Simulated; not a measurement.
One start relaxed at several levels (unnamed code in def2-TZVP; the program runs unrestricted): FeC, multiplicity 5.

```xyz
2

Fe    -0.0047     0.0017    -1.0079
C      0.0047    -0.0017     1.0079
```
Charge 0, spin multiplicity 5.

Bonds are judged by distance (1.2 times the sum of covalent radii, 1.32 for bridging hydrogen, 1.5 where pieces are held stiffly; atoms across a flat four-ring of two O, N, S or halogen bridges, and doubly bridged s-block atoms, are not joined).

The multiplicity alone is fixed; the levels may sit in different spatial states.

```
level         first stationary point  lowering from it (kcal/mol)  final structure  point group  C–Fe bonds (Å)  lowest mode (cm⁻¹)  rough cost (core-s, shared machine)
------------  ----------------------  ---------------------------  ---------------  -----------  --------------  ------------------  -----------------------------------
PBE                          minimum                          0.0       same bonds          C∞v           1.627                 866                                   40
r2SCAN                       minimum                          0.0       same bonds          C∞v           1.639                 779                                   80
B3LYP (VWN5)                 minimum                          0.0       same bonds          C∞v           1.641                 698                                   60
PBE0                         minimum                          0.0       same bonds          C∞v      (withheld)          (withheld)                                   60
```

Question: Estimate the withheld PBE0 entries.

Answer: 
- PBE0, C–Fe bonds (Å): 1.648
- PBE0, lowest mode (cm⁻¹): 624

PBE: At this level the state lies 24.3 kcal/mol above the end found at multiplicity 3, a state with doubts of its own.
PBE: <S²> is 6.10 against 6.00 for a pure state.
r2SCAN: At this level the state lies 18.2 kcal/mol above the end found at multiplicity 3, a state with doubts of its own.
r2SCAN: <S²> is 6.31 against 6.00 for a pure state, so the energy is that of a mixture of spin states.
B3LYP (VWN5): At this level the state lies 18.9 kcal/mol above the end found at multiplicity 3, a state with doubts of its own.
B3LYP (VWN5): <S²> is 6.26 against 6.00 for a pure state.
PBE0: At this level the state lies 17.1 kcal/mol above the end found at multiplicity 3, a state with doubts of its own.
PBE0: <S²> is 6.40 against 6.00 for a pure state, so the energy is that of a mixture of spin states.
